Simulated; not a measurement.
The gradient vanishes at this geometry of Ge(Me)4.

```xyz
17

C     -0.2360    -1.0530    -1.6560
Ge     0.0002    -0.0003     0.0001
C     -0.0745     1.9274    -0.4296
C     -1.4415    -0.4475     1.2760
C      1.7520    -0.4271     0.8097
H     -1.2048    -0.8281    -2.1232
H     -0.1993    -2.1294    -1.4385
H      0.5581    -0.8198    -2.3789
H      0.0588     2.5316     0.4785
H     -1.0440     2.1868    -0.8770
H      0.7174     2.1963    -1.1423
H     -2.4253    -0.2182     0.8436
H     -1.4166    -1.5164     1.5293
H     -1.3296     0.1299     2.2042
H      1.8145    -1.4964     1.0547
H      2.5685    -0.1839     0.1156
H      1.9020     0.1481     1.7339
```
Charge 0, spin multiplicity 1.

Task: A frequency calculation with PBE/def2-TZVP, unrestricted as run follows. What does it show?

Result: Minimum. Harmonic wavenumbers (cm⁻¹): 112, 125, 126, 126, 160, 160, 178, 178, 178, 537, 580, 580, 580, 681, 681, 681, 808, 809, 810, 810, 810, 1211, 1211, 1211, 1226, 1406, 1407, 1407, 1410, 1410, 1423, 1423, 1423, 2976, 2976, 2977, 2978, 3061, 3061, 3061, 3061, 3061, 3062, 3062, 3062. No other multiplicity that converged ends lower. At this point <S²> = 0.00.
